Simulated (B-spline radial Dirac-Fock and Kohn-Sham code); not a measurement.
Ionisation of each subshell: Md⁴⁶⁺

System: the Md⁴⁶⁺ ion, configuration [Kr] 4d10 4f9; nuclear rms radius 5.8921 fm (A = 258).

Input of the calculation (task.json; shells as n, l, electrons):

```json
{"items": [{
  "Z": 101,
  "q": 46,
  "cfg": [[1, 0, 2], [2, 0, 2], [2, 1, 6], [3, 0, 2], [3, 1, 6], [3, 2, 10], [4, 0, 2], [4, 1, 6], [4, 2, 10], [4, 3, 9]],
  "A": 258,
  "rrms": 5.8921,
  "do": ["binding"]
}]}
```

Command: `python xray_run.py task.json out`

Calculated with a B-spline atomic structure program, using relaxed Dirac-Fock hole states (ΔSCF) with Breit and QED corrections and a finite nucleus. No correlation. Energies are counted from the vacuum level.

All terms are in eV, carry their sign (relaxation lowers the binding energy) and add up to the binding energy; ⟨r⟩ is the mean radius of the orbital in the initial state.

```tsv
subshell	−ε (Koopmans)	relaxation	Breit	QED	binding energy	⟨r⟩ (bohr)
1s	148633.2	-88.05	-668.48	-359.10	147517.5	0.012
2s	30565.6	-43.06	-88.42	-63.46	30370.6	0.049
2p1/2	29619.7	-49.49	-146.24	-8.31	29415.7	0.039
2p3/2	23450.9	-41.47	-72.13	-9.07	23328.2	0.050
3s	9426.0	-16.98	-19.20	-15.01	9374.9	0.127
3p1/2	8994.6	-18.59	-31.49	-2.49	8942.1	0.118
3p3/2	7513.7	-15.00	-14.95	-2.64	7481.1	0.139
3d3/2	6854.4	-18.33	-13.89	0.85	6823.0	0.119
3d5/2	6573.4	-17.17	-9.54	0.19	6546.9	0.125
4s	3835.2	-3.46	-5.66	-4.43	3821.6	0.268
4p1/2	3633.7	-3.71	-8.99	-0.70	3620.3	0.264
4p3/2	3195.4	-2.68	-4.06	-0.79	3187.9	0.297
4d3/2	2881.0	-3.07	-3.52	0.22	2874.7	0.287
4d5/2	2800.3	-2.75	-2.31	0.03	2795.3	0.296
4f	2399.7	-3.46	-0.86	0.19	2395.5	0.276
```

For the deepest level, K (1s), the Breit terms make up -0.453 % of the binding energy, QED -0.243 % and orbital relaxation -0.060 %.

Spin-orbit splittings: 2p 6087.5 eV, 3p 1461.0 eV, 3d 276.2 eV, 4p 432.4 eV, 4d 79.35 eV.

Going to the tabulated ground configuration of the next ion removes an electron from N6,7 (4f), computed at 2395.5 eV. NIST lists 2290 ± 120 eV as the ionisation energy of this species (theoretical), -105.53 eV from the computed value, within the stated uncertainty.
